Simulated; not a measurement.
Task: Neutral curium: order these configurations by energy. Calculated with a radial shooting solver on a logarithmic mesh with Libxc functionals: Dirac Kohn-Sham, relativistic LDA (MacDonald-Vosko exchange, VWN5 correlation), spin-unpolarised, spherical densities, finite nucleus; Fermi nuclear charge, rms radius of each element as measured or else 0.836 A^(1/3) + 0.57 fm. Sub-shells are occupied by j as written (lower j first in brackets). [Rn] 5f(5/2: 5, 7/2: 2) 6d(3/2: 1, 5/2: 0) 7s2; [Rn] 5f(5/2: 5, 7/2: 2) 7s2 7p(1/2: 1, 3/2: 0); [Rn] 5f(5/2: 6, 7/2: 1) 6d(3/2: 1, 5/2: 0) 7s1 7p(1/2: 1, 3/2: 0); [Rn] 5f(5/2: 6, 7/2: 1) 6d(3/2: 1, 5/2: 0) 7s2; [Rn] 5f(5/2: 6, 7/2: 1) 6d(3/2: 2, 5/2: 0) 7s1; [Rn] 5f(5/2: 6, 7/2: 1) 7s2 7p(1/2: 1, 3/2: 0); [Rn] 5f(5/2: 6, 7/2: 2) 6d(3/2: 1, 5/2: 0) 7s1; [Rn] 5f(5/2: 6, 7/2: 2) 7s2.

Result: From the lowest, in eV above it: [Rn] 5f(5/2: 6, 7/2: 2) 7s2 0.000; [Rn] 5f(5/2: 6, 7/2: 1) 6d(3/2: 1, 5/2: 0) 7s2 2.149; [Rn] 5f(5/2: 6, 7/2: 2) 6d(3/2: 1, 5/2: 0) 7s1 2.619; [Rn] 5f(5/2: 6, 7/2: 1) 7s2 7p(1/2: 1, 3/2: 0) 3.299; [Rn] 5f(5/2: 5, 7/2: 2) 6d(3/2: 1, 5/2: 0) 7s2 3.538; [Rn] 5f(5/2: 6, 7/2: 1) 6d(3/2: 2, 5/2: 0) 7s1 4.396; [Rn] 5f(5/2: 5, 7/2: 2) 7s2 7p(1/2: 1, 3/2: 0) 4.699; [Rn] 5f(5/2: 6, 7/2: 1) 6d(3/2: 1, 5/2: 0) 7s1 7p(1/2: 1, 3/2: 0) 5.126.

Run times: 8 timed runs behind this took 0.2 to 3.2 s of wall time each (median 0.21 s), on one thread (processor not recorded).
